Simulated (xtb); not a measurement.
Here is a job for xtb.
```
$ xtb mol.xyz --gfn 0 --uhf 1 --alpb dmso --json

# file mol.xyz
17

C     -1.16378327     2.32077789    -0.05444850
C     -0.20918460     1.61039233     0.46448743
Si     0.17195920    -0.25332511    -0.23780180
O      0.23081552    -0.04888493    -1.75200223
O     -1.03336833    -0.98953057     0.58055555
C     -2.35345598    -0.98209564     0.15310211
O      1.42126644    -0.66730468     0.71372810
C      2.75347124    -0.53276168     0.33469852
H     -1.42283444     3.29964269     0.33355655
H     -1.73379526     1.99095718    -0.90701580
H      0.43190449     1.84288055     1.29258962
H     -2.42452562    -1.17284166    -0.91923206
H     -2.88925905    -1.75808322     0.70236234
H     -2.81735583    -0.01255099     0.36673452
H      3.33276586    -1.29381403     0.86055344
H      3.12893806     0.45592086     0.61599108
H      2.87473949    -0.65767598    -0.74160333
```

Q: What does this run give for the partial charges in atom order, total energy?

A: 
```json
{
  "partial_charges_in_atom_order": "C1 -0.36, C2 -0.21, Si3 0.93, O4 -0.72, O5 -0.47, C6 -0.15, O7 -0.49, C8 -0.17, H9 0.24, H10 0.23, H11 0.20, H12 0.15, H13 0.18, H14 0.14, H15 0.18, H16 0.16, H17 0.16",
  "total_energy": "-24.951743 Ha"
}
```
